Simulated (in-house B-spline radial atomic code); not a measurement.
Configurations of Fr2+, with energies counted from [Xe] 4f14 5d10 6s2 6p5. All numbers are computed (Dirac-Hartree-Fock, average of configuration; Fermi nucleus of rms radius 5.6951 fm) with an all-electron radial atomic-structure program (B-spline basis), not measured. Energies include first-order Breit, QED and recoil terms.

Occupations are held fixed; configurations that lie above the ionisation limit could autoionise.

```json
{"configuration": "[Xe] 4f14 5d10 6s2 6p4 6f1", "E - E(ref) (eV)": "24.981", "highest orbital": "6f7/2", "its <r> (bohr)": "7.45"}
{"configuration": "[Xe] 4f14 5d10 6s1 6p5 9d1", "E - E(ref) (eV)": "47.014", "highest orbital": "9d5/2", "its <r> (bohr)": "17.28"}
{"configuration": "[Xe] 4f14 5d9 6s2 6p5 6f1", "E - E(ref) (eV)": "75.203", "highest orbital": "6f7/2", "its <r> (bohr)": "7.164"}
{"configuration": "[Xe] 4f14 5d9 6s2 6p5 10f1", "E - E(ref) (eV)": "79.978", "highest orbital": "10f7/2", "its <r> (bohr)": "32.58"}
{"configuration": "[Xe] 4f14 5d9 6s2 6p5 9g1", "E - E(ref) (eV)": "80.233", "highest orbital": "9g7/2", "its <r> (bohr)": "37.02"}
{"configuration": "[Xe] 4f13 5d10 6s2 6p6", "E - E(ref) (eV)": "245.24", "highest orbital": "6p3/2", "its <r> (bohr)": "2.144"}
{"configuration": "[Kr] 4d9 4f14 5s2 5p6 5d10 6s2 6p6", "E - E(ref) (eV)": "575.36", "highest orbital": "6p3/2", "its <r> (bohr)": "2.144"}
{"configuration": "[Kr] 4d9 4f14 5s2 5p6 5d10 6s2 6p5 6g1", "E - E(ref) (eV)": "605.04", "highest orbital": "6g7/2", "its <r> (bohr)": "14.59"}
```

(1) Order these further configurations by energy, lowest first.
A. [Xe] 4f14 5d10 6s2 6p4 10d1
B. [Xe] 4f14 5d9 6s2 6p5 8f1
C. [Xe] 4f14 5d10 6s1 6p5 10g1
D. [Xe] 4f13 5d10 6s2 6p5 8d1
E. [Xe] 4f13 5d10 6s2 6p5 7d1

(2) How far above the reference does [Xe] 4f14 5d10 6s2 6p4 10f1 lie?

(3) How far above the reference does [Xe] 4f14 5d9 6s2 6p5 7s1 lie?

(4) How far above the reference does [Xe] 4f14 5d10 6s1 6p5 6g1 lie?

Answers

(1) A (28.71 eV), C (49.177 eV), B (78.68 eV), E (270.42 eV), D (273.36 eV).

(2) 29.447 eV; its least bound orbital is 10f7/2 with <r> = 33.19 bohr.

(3) 65.878 eV; its least bound orbital is 7s1/2 with <r> = 4.02 bohr.

(4) 46.993 eV; its least bound orbital is 6g7/2 with <r> = 14.58 bohr.

Timing: 18 timed runs behind this took 1.5 to 6.4 s of wall time each (median 2 s), on one thread (processor not recorded).
